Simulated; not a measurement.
Reactions of `FC1(F)C[SiH]1[SiH3]`.

Calculated with an electronic-structure code (gas phase, PBE0-D4/def2-TZVP geometries, no zero-point term in ΔE). CCSD(T)/CBS adds triple-zeta CCSD(T) − MP2 to the extrapolated MP2 energy (def2 sets, frozen cores). This one scheme is used for every species, atoms too. Double bonds are as drawn, so ΔE can hold a change between cis and trans. Functionals use def2-TZVPP. No spin–orbit coupling; open shells (•) take unrestricted orbitals. Spin–orbit coupling would lower the free atoms: a little for C, F, Si. def2 core potentials past Kr. Bonds to Sn are less sure, by a few kJ/mol each and by 10 to 20 or more in all where they break to atoms, as the def2 sets lack core-valence functions. Each species was taken in one conformer, which may not be the lowest.

| reaction | PBE-D4 (kJ/mol) | ωB97M-V (kJ/mol) | CCSD(T)/CBS(def2) (kJ/mol) |
| --- | --- | --- | --- |
| `FC1(F)C[SiH]1[SiH3]` + `[SH][SnH3]` → `[SiH3][S][SnH3]` + `FC1(F)C[SiH2]1` | -38 | -53 | -53 |
| `FC1(F)C[SiH]1[SiH3]` → 2 C• + 2 F• + 6 H• + 2 Si• | 4254 | 4171 | 4155 |
| `FC1(F)C[SiH]1[SiH3]` + `OB(Cl)CF` → `FCB(Cl)O[SiH3]` + `FC1(F)C[SiH2]1` | -60 | -89 | -87 |
| `FC1(F)C[SiH]1[SiH3]` → `F[SiH](F)/C=C\[SiH3]` | -400 | -453 | -474 |
| `FC1(F)C[SiH]1[SiH3]` + H₂ → `F[C@H]1C[Si@H]1[SiH3]` + H–F | -68 | -73 | -86 |
| `FC1(F)C[SiH]1[SiH3]` → `C=C[SiH2][SiH](F)F` | -399 | -435 | -460 |
| `FC1(F)C[SiH]1[SiH3]` + `N=CS` → `[SiH3]/N=C\S` + `FC1(F)C[SiH2]1` | -13 | -27 | -25 |
| `FC1(F)C[SiH]1[SiH3]` → `C=C[Si](F)(F)[SiH3]` | -413 | -450 | -474 |
| `FC1(F)C[SiH]1[SiH3]` + `C=C[SiH](C)O` → `C=C[SiH](C)O[SiH3]` + `FC1(F)C[SiH2]1` | -69 | -98 | -96 |
| `FC1(F)C[SiH]1[SiH3]` → `FC1(F)C[SiH2]1` + `[SiH2]` | 264 | 240 | 249 |

Largest T1 diagnostic: 0.015, for `[SiH3]/N=C\S`.

Wall-clock times of runs on species here (2 to 16 atoms): PBE-D4/def2-TZVPP single point (17 runs), 0.1 to 7 s each on 2 to 4 threads, plus one NVIDIA H100 GPU for 5 of the runs; PBE0-D4/def2-TZVP vibrational analysis (10 runs), 0.15 s to 7.6 min each on 2 to 4 threads, plus one NVIDIA H100 GPU for one of the runs. They ran on various AMD EPYC and Arm Neoverse processors (where recorded). Some hosts and some GPUs were shared, so the times are rough. The program was a development build.
